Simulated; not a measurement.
Values are calculated unless marked as measured or tabulated.
All-electron atom: the thallium ion Tl3+ in [Xe] 4f14 5d9 6p1 (not the ground configuration). Code: a radial shooting solver on a logarithmic mesh with Libxc functionals. Model: Dirac Kohn-Sham, PBEsol, spin-unpolarised, spherical densities, finite nucleus; open shells fill j = l - 1/2 first; Fermi nuclear charge, rms radius 5.4759 fm.

Unscreened Slater integrals over Kohn-Sham orbitals (cm^-1). Large and small components are both included. Empty in this configuration: 6p3/2.

F0(6p1/2,6p1/2): 80664
F0(6p1/2,5d5/2): 96693
G3(6p1/2,5d5/2): 14363
F0(6p1/2,5d3/2): 97184
G1(6p1/2,5d3/2): 16071
F0(6p1/2,5p3/2): 100140
G2(6p1/2,5p3/2): 6681.7
F0(6p1/2,6p3/2): 77067
G2(6p1/2,6p3/2): 41271
F0(5d5/2,5d5/2): 148850
F2(5d5/2,5d5/2): 78030
F4(5d5/2,5d5/2): 52103
F0(5d5/2,5d3/2): 151160
F2(5d5/2,5d3/2): 79180
G2(5d5/2,5d3/2): 79057
G4(5d5/2,5d3/2): 52815
F0(5d5/2,5p3/2): 165970
F2(5d5/2,5p3/2): 84195
G1(5d5/2,5p3/2): 103240
G3(5d5/2,5p3/2): 64217
F0(5d5/2,6p3/2): 89892
F2(5d5/2,6p3/2): 30306
G1(5d5/2,6p3/2): 11967
G3(5d5/2,6p3/2): 10404
F0(5d3/2,5d3/2): 153610
F2(5d3/2,5d3/2): 80534
F0(5d3/2,5p3/2): 169350
F2(5d3/2,5p3/2): 86944
G1(5d3/2,5p3/2): 108170
G3(5d3/2,5p3/2): 67303
F0(5d3/2,6p3/2): 90295
F2(5d3/2,6p3/2): 29444
G1(5d3/2,6p3/2): 10725
G3(5d3/2,6p3/2): 9580.7
F0(5p3/2,5p3/2): 191890
F2(5p3/2,5p3/2): 103490
F0(5p3/2,6p3/2): 92760
F2(5p3/2,6p3/2): 23614
G0(5p3/2,6p3/2): 4300.1
G2(5p3/2,6p3/2): 5849.4
F0(6p3/2,6p3/2): 74069
F2(6p3/2,6p3/2): 40780

Cost: the run behind this needed 0.21 s on one thread (processor not recorded).
